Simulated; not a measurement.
A set of 12 reactions (isomerisation), with CCSD(T)/CBS values in kJ/mol:

| reaction | ΔE |
| --- | --- |
| `B[SiH](C)N=C` → `BN([SiH3])C=C` | -145.7 |
| `CC(=O)[SeH]` → `C1OC[Se]1` | 132.4 |
| `CBO[SiH2]F` → `B[SiH](F)OC` | 274.4 |
| `F[SiH](F)[CH2][GeH3]` → `[CH3][Ge]([F])([F])[SiH3]` | 145.0 |
| `B[SiH](C)N=C` → `CN1B[SiH]1C` | -123.1 |
| `N[SiH](O)CBr` → `NC[SiH](O)Br` | -9.9 |
| `O=C1CCCC1` → `C#CC(C)OC` | 229.4 |
| `CC=C(C)C` → `C/C=C\CC` | 12.8 |
| `N[SiH2][SiH2]N` → `NN([SiH3])[SiH3]` | 163.9 |
| `C=C[Si](C)(F)Cl` → `C/C(Cl)=C(\F)[SiH3]` | 431.3 |
| `COC1(O)BC1` → `CCBC(=O)O` | -252.2 |
| `[BH2][GeH2][O]C` → `[BH2][GeH]([CH3])[OH]` | -89.9 |

Gas-phase electronic energies from the program, PBE0-D4/def2-TZVP geometries. CCSD(T)/CBS adds triple-zeta CCSD(T) − MP2 to the extrapolated MP2 energy (def2 sets, frozen cores). Double bonds are as drawn, so ΔE can hold a change between cis and trans. Functionals use def2-TZVPP. B3LYP here is the variant with VWN-RPA as its local correlation; programs differ in this. For Br, Ge, Se outer-core shells are correlated without core-valence functions, which leaves a few kJ/mol of doubt a bond. Scalar relativity is left out up to krypton. One conformer a species, not always the lowest.

Question: Give the mean, mean absolute and largest difference (level minus CCSD(T)/CBS, kJ/mol) for: PBE-D4, PBE0-D4, B3LYP-D4, ωB97M-V, PBE, PBE0, B3LYP, HF/def2-TZVPP, MP2/def2-TZVPP, SCS-MP2/def2-TZVPP, CCSD/def2-TZVPP, CCSD(T)/def2-TZVPP, SCS-MP2/def2-QZVPP, MP2/CBS(def2). (An estimate is asked.)

Answer: Computed: 
| level | mean | mean absolute | largest |
| --- | --- | --- | --- |
| PBE-D4 | -4.6 | 13.2 | -39.8 |
| PBE0-D4 | -1.5 | 10.4 | 31.3 |
| B3LYP-D4 | -1.7 | 7.4 | 16.7 |
| ωB97M-V | -0.3 | 4.5 | 11.3 |
| PBE | -4.7 | 13.4 | -40.5 |
| PBE0 | -1.6 | 10.5 | 29.4 |
| B3LYP | -1.9 | 8.2 | -18.2 |
| HF/def2-TZVPP | 4.2 | 11.7 | 45.1 |
| MP2/def2-TZVPP | -0.5 | 4.7 | -10.9 |
| SCS-MP2/def2-TZVPP | -1.6 | 3.4 | -10.2 |
| CCSD/def2-TZVPP | 0.3 | 3.0 | 8.2 |
| CCSD(T)/def2-TZVPP | -1.0 | 2.9 | -7.6 |
| SCS-MP2/def2-QZVPP | -0.7 | 2.6 | -6.8 |
| MP2/CBS(def2) | 0.5 | 5.8 | -14.4 |

The largest T1 diagnostic in the set is 0.016, for `CCBC(=O)O` (customary mark 0.02).

CCSD(T)/CBS is a level of theory with its own doubt, and the functionals carry their triple-zeta basis error, so these figures describe this set and don't rank the functionals.

Wall times of runs on species here (8 to 15 atoms): PBE-D4/def2-TZVPP single point (23 runs), 1.2 to 5.5 s each on 2 to 4 threads, plus one NVIDIA H100 GPU for 3 of the runs; B97M-V/def2-TZVPP single point (9 runs), 3.2 to 15 s each on 2 to 4 threads, plus one NVIDIA H100 GPU for one of the runs; MP2/def2-QZVPP single point (23 runs), 4 to 49 s each on 2 to 4 threads, plus one NVIDIA H100 GPU for 7 of the runs; CCSD(T)/def2-TZVPP single point (23 runs), 3.4 s to 19 min each on 2 to 4 threads, plus one NVIDIA H100 GPU for 7 of the runs. They ran on various AMD EPYC, Arm Neoverse and Intel Xeon processors (where recorded). Some hosts and some GPUs were shared, so the times are rough. The program was a development build.
